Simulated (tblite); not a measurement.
Parent: `[CH3:1][CH2:2][P@H:3](=[O:4])[CH2:5][C:6]([F:7])([F:8])[F:9]` with C1–C2–P3–O4 -57°, C2–P3–C5–C6 -178°, C4H8F3OP.

Structures optimised with GFN2-xTB, isolated species. One conformer each, not checked by frequencies here.

```
coordinate of the parent    value
                   C1–C2  1.522 Å
                   C2–P3  1.830 Å
                   P3=O4  1.458 Å
                   P3–C5  1.854 Å
                   C5–C6  1.507 Å
                   C6–F7  1.329 Å
                   C6–F8  1.344 Å
                   C6–F9  1.346 Å
                C1–C2–P3   107.6°
                C2–P3–O4   115.4°
                C2–P3–C5   104.6°
                O4–P3–C5   113.7°
                P3–C5–C6   105.7°
                C5–C6–F7   113.1°
                C5–C6–F8   111.0°
                C5–C6–F9   112.6°
                F7–C6–F8   107.2°
                F7–C6–F9   106.4°
                F8–C6–F9   106.0°
```

How does the shared frame change in `[CH3:1][CH2:2][C@@H:3]([CH3:4])[P@H:5](=[O:6])[CH2:7][CH3:8]` with C1–C2–C3–C4 -179°, C2–C3–P5–O6 -47°, C3–P5–C7–C8 -172°, C6H15OP? Atoms pair as C1 = C8, C2 = C7, P3 = P5, O4 = O6, C5 = C3, C6 = C2 (parent first).

| parent | relative | value in the relative | change |
| --- | --- | --- | --- |
| C1–C2 | C8–C7 | 1.522 Å | 0.000 |
| C2–P3 | C7–P5 | 1.837 Å | +0.007 |
| P3=O4 | P5=O6 | 1.464 Å | +0.006 |
| P3–C5 | P5–C3 | 1.848 Å | -0.006 |
| C5–C6 | C3–C2 | 1.526 Å | +0.019 |
| C1–C2–P3 | C8–C7–P5 | 107.6° | 0.0 |
| C2–P3–O4 | C7–P5–O6 | 113.7° | -1.7 |
| C2–P3–C5 | C7–P5–C3 | 107.9° | +3.3 |
| O4–P3–C5 | O6–P5–C3 | 114.4° | +0.7 |
| P3–C5–C6 | P5–C3–C2 | 108.0° | +2.3 |

Of the parent's bonds, C5–C6 changes most (+0.019 Å). Bonds of the relative outside the shared frame: C1–C2 1.522, C3–C4 1.525 Å. Point group C1 → C1.

How does the shared frame change in `[CH3:1][CH2:2][P@H:3](=[O:4])[CH2:5][CH2:6][CH2:7][OH:8]` with C1–C2–P3–O4 57°, C2–P3–C5–C6 -153°, P3–C5–C6–C7 -46°, C5–C6–C7–O8 -53°, C6–C7–O8–H 81°, C5H13O2P? Atoms pair as C1 = C1, C2 = C2, P3 = P3, O4 = O4, C5 = C5, C6 = C6 (parent first).

```json
{"parent": "C1–C2", "relative": "C1–C2", "value in the relative": "1.522 Å", "change": "0.000"}
{"parent": "C2–P3", "relative": "C2–P3", "value in the relative": "1.836 Å", "change": "+0.006"}
{"parent": "P3=O4", "relative": "P3=O4", "value in the relative": "1.469 Å", "change": "+0.011"}
{"parent": "P3–C5", "relative": "P3–C5", "value in the relative": "1.836 Å", "change": "-0.018"}
{"parent": "C5–C6", "relative": "C5–C6", "value in the relative": "1.528 Å", "change": "+0.021"}
{"parent": "C1–C2–P3", "relative": "C1–C2–P3", "value in the relative": "109.4°", "change": "+1.8"}
{"parent": "C2–P3–O4", "relative": "C2–P3–O4", "value in the relative": "113.3°", "change": "-2.1"}
{"parent": "C2–P3–C5", "relative": "C2–P3–C5", "value in the relative": "107.1°", "change": "+2.5"}
{"parent": "O4–P3–C5", "relative": "O4–P3–C5", "value in the relative": "114.3°", "change": "+0.6"}
{"parent": "P3–C5–C6", "relative": "P3–C5–C6", "value in the relative": "112.6°", "change": "+6.9"}
```

Of the parent's bonds, C5–C6 changes most (+0.021 Å). Bonds of the relative outside the shared frame: C6–C7 1.536, C7–O8 1.398 Å. Point group C1 → C1.

How does the shared frame change in `[CH3:1][CH2:2][P@@H:3](=[O:4])[CH2:5][CH2:6][C:7]([F:8])([F:9])[F:10]` with C1–C2–P3–O4 61°, C2–P3–C5–C6 -161°, P3–C5–C6–C7 -73°, C5H10F3OP? Atoms pair as C1 = C1, C2 = C2, P3 = P3, O4 = O4, C5 = C5, C6 = C6 (parent first).

```csv
parent,relative,value in the relative,change
C1–C2,C1–C2,1.522 Å,0.000
C2–P3,C2–P3,1.834 Å,+0.004
P3=O4,P3=O4,1.463 Å,+0.005
P3–C5,P3–C5,1.851 Å,-0.003
C5–C6,C5–C6,1.521 Å,+0.014
C1–C2–P3,C1–C2–P3,108.0°,+0.4
C2–P3–O4,C2–P3–O4,114.4°,-1.0
C2–P3–C5,C2–P3–C5,105.0°,+0.4
O4–P3–C5,O4–P3–C5,112.4°,-1.3
P3–C5–C6,P3–C5–C6,109.4°,+3.7
```

Of the parent's bonds, C5–C6 changes most (+0.014 Å). Bonds of the relative outside the shared frame: C6–C7 1.511, C7–F8 1.341, C7–F9 1.338, C7–F10 1.346 Å. Point group C1 → C1.

The numbers are calculated, not measured.

Cost: 3 of the runs behind this (GFN2-xTB geometry optimisation; inputs of 17 to 23 atoms) needed 0.64 to 1 s of wall time each, on one thread of various Arm Neoverse and Intel Xeon processors. The hosts were shared with other jobs.
